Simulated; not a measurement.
`C[SiH2][SnH2][CH3]` + `O=C[SeH]` → `C[SiH2][Se]C=O` + `[CH3][SnH3]`  (cleavage of the Si–Sn bond)

Gas-phase electronic energies from the program, PBE0-D4/def2-TZVP geometries. CCSD(T)/CBS adds triple-zeta CCSD(T) − MP2 to the extrapolated MP2 energy (def2 sets, frozen cores). DFT in def2-TZVPP. Elements past krypton have def2 core potentials. For Se, Sn outer-core shells are correlated without core-valence functions, which leaves a few kJ/mol of doubt a bond. Scalar relativity is left out up to krypton. Each species was taken in one conformer, which may not be the lowest.

| level | ΔE (kJ/mol) | difference from CCSD(T)/CBS |
| --- | --- | --- |
| PBE-D4 | -34.9 | 3.6 |
| r2SCAN-D4 | -40.3 | -1.8 |
| PBE0-D4 | -36.9 | 1.6 |
| ωB97M-V | -41.4 | -2.9 |
| PBE | -34.5 | 4.0 |
| r2SCAN | -40.5 | -2.0 |
| PBE0 | -36.9 | 1.6 |
| MP2/def2-TZVPP | -43.1 | -4.6 |
| SCS-MP2/def2-QZVPP | -41.5 | -3.0 |
| MP2/CBS(def2) | -42.4 | -3.9 |
| CCSD(T)/CBS | -38.5 | 0 |

Largest T1 diagnostic among the species: 0.015.

CCSD(T)/CBS has its own doubt, a few kJ/mol and more with outer-core shells, so smaller differences from it don't rank the levels.

Wall-clock times of runs on species here: PBE0-D4/def2-TZVP vibrational analysis (2 runs), 30 to 69 s each. They ran on 2 threads of Arm Neoverse N1 (where recorded). Some shared hosts; development build.
